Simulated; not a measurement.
Reaction (formal exchange of groups at a C–O bond): `CC(O)[SeH]` + BH₃ → `BC(C)[SeH]` + H₂O

Computed with an electronic-structure code on PBE0-D4/def2-TZVP structures; ΔE is electronic, products minus reactants. CCSD(T)/CBS is the MP2 limit (def2-TZVPP, def2-QZVPP) plus CCSD(T) − MP2 in def2-TZVPP, frozen cores. This one scheme is used for every species. DFT in def2-TZVPP. B3LYP here is the variant with VWN-RPA as its local correlation; programs differ in this. For Se outer-core shells are correlated without core-valence functions, which leaves a few kJ/mol of doubt a bond. Scalar relativity is left out up to krypton. Each species was taken in one conformer, which may not be the lowest.

Is it downhill or uphill in electronic energy at CCSD(T)/CBS, and by how much? (Estimate.)

Computed: Downhill: ΔE = -22.3 kcal/mol.

What do these levels give: PBE-D4, r2SCAN-D4, PBE0-D4, B3LYP-D4, ωB97X-V, PBE, HF/def2-TZVPP, MP2/def2-TZVPP, CCSD(T)/def2-TZVPP, SCS-MP2/def2-QZVPP, MP2/CBS(def2), CCSD/CBS(def2)? (Best estimate.)

The program gave: PBE-D4 -21.8, r2SCAN-D4 -21.2, PBE0-D4 -22.1, B3LYP-D4 -20.5, ωB97X-V -19.8, PBE -21.3, HF/def2-TZVPP -17.7, MP2/def2-TZVPP -22.7, CCSD(T)/def2-TZVPP -21.2, SCS-MP2/def2-QZVPP -21.6, MP2/CBS(def2) -23.8, CCSD/CBS(def2) -22.1 kcal/mol.

Largest T1 diagnostic among the species: 0.010.

The D4 term adds −0.8 kcal/mol with B3LYP and −0.4 kcal/mol with PBE0; it sums over pairs of atoms, weighted by their polarisabilities, and B3LYP, whose exchange is more repulsive, gets the larger term. In def2-TZVPP, CCSD(T) changes the Hartree–Fock value by −3.4 kcal/mol (the triples alone add −0.2 kcal/mol) and MP2 changes it by −4.9 kcal/mol.

Wall times of runs on species here (3 to 11 atoms): PBE-D4/def2-TZVPP single point (4 runs), 0.25 to 2.2 s each on 2 to 4 threads; PBE0-D4/def2-TZVP vibrational analysis (2 runs), 0.8 to 3.5 s each on 2 threads; wB97X-V/def2-TZVPP single point (4 runs), 0.5 to 7 s each on 2 to 4 threads; CCSD(T)/def2-TZVPP single point (4 runs), 0.3 s to 2.2 min each on 2 to 4 threads. The processor was Arm Neoverse V2 (where recorded). Some hosts were shared, and the program was a development build.
